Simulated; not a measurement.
C₁₀H₂₀CrN₂O₄²⁺, that is trans-[Cr(NH3)2(acac)2]+ with one electron fewer. Charge 2, multiplicity 3. Geometry PBE-D4/def2-SVP, that of the charge +1 quartet; atoms count from 1.

```
atom   x (Å)   y (Å)   z (Å)
 Cr1   0.000  -0.001   0.000
  N2  -0.614   1.963  -0.390
  H3  -1.627   2.100  -0.256
  H4  -0.391   2.224  -1.361
  H5  -0.126   2.623   0.234
  N6   0.614  -1.965   0.391
  H7   1.626  -2.104   0.253
  H8   0.123  -2.626  -0.228
  H9   0.395  -2.223   1.365
 O10   1.520   0.664   1.019
 C11   2.757   0.721   0.650
 C12   3.727   1.155   1.714
 C13   3.207   0.417  -0.654
 C14   2.349   0.117  -1.735
 C15   2.899  -0.067  -3.123
 O16   1.067  -0.006  -1.628
 H17   4.769   1.204   1.349
 H18   3.427   2.150   2.104
 H19   3.671   0.457   2.575
 H20   4.283   0.497  -0.858
 H21   3.996   0.057  -3.167
 H22   2.419   0.660  -3.810
 H23   2.626  -1.075  -3.500
 O24  -1.519  -0.666  -1.019
 C25  -2.756  -0.720  -0.651
 C26  -3.726  -1.156  -1.715
 C27  -3.208  -0.413   0.653
 C28  -2.349  -0.116   1.735
 C29  -2.901   0.069   3.122
 O30  -1.067   0.004   1.629
 H31  -4.771  -1.181  -1.356
 H32  -3.650  -0.476  -2.588
 H33  -3.441  -2.164  -2.083
 H34  -4.284  -0.490   0.856
 H35  -3.999  -0.046   3.164
 H36  -2.620   1.074   3.502
 H37  -2.428  -0.664   3.808
```

Single mean-field runs in def2-TZVP are fitted with def2-universal-jkfit. The charge 2 triplet is spin-contaminated (final ⟨S²⟩ up to 2.76, 2.00 for a pure state).

(1) Estimate the Mulliken populations of the heavy atoms from the PBE0/def2-TZVP orbitals of the program.

(2) Where does the spin sit?

(3) And the Mayer bond orders between heavy atoms (over 0.3)?

Results:

(1) 
```csv
atom,charge (e),spin (α − β),d electrons
Cr1,0.40,3.11,4.37
N2,-0.52,-0.07,–
N6,-0.52,-0.07,–
O10,-0.31,-0.16,–
C11,0.38,0.06,–
C12,-0.36,0.00,–
C13,-0.34,-0.31,–
C14,0.38,0.06,–
C15,-0.36,0.00,–
O16,-0.31,-0.16,–
O24,-0.31,-0.16,–
C25,0.38,0.06,–
C26,-0.36,0.00,–
C27,-0.34,-0.31,–
C28,0.38,0.06,–
C29,-0.36,0.00,–
O30,-0.31,-0.16,–
```
Mulliken values depend strongly on the basis.

(2) Summed by element: Cr 3.11, N -0.15, H 0.06, O -0.65, C -0.38, of 2 unpaired in all. Largest on single atoms: Cr1 3.11, C13 -0.31, C27 -0.31.

(3) Cr1–N2 0.60 (2.09 Å); Cr1–N6 0.60 (2.09 Å); Cr1–O10 0.69 (1.95 Å); Cr1–O16 0.69 (1.95 Å); Cr1–O24 0.69 (1.95 Å); Cr1–O30 0.69 (1.95 Å); O10–C11 1.32 (1.29 Å); C11–C12 1.01 (1.50 Å); C11–C13 1.28 (1.41 Å); C13–C14 1.28 (1.41 Å); C14–C15 1.01 (1.50 Å); C14–O16 1.32 (1.29 Å); O24–C25 1.32 (1.29 Å); C25–C26 1.01 (1.50 Å); C25–C27 1.28 (1.41 Å); C27–C28 1.28 (1.41 Å); C28–C29 1.01 (1.50 Å); C28–O30 1.32 (1.29 Å).
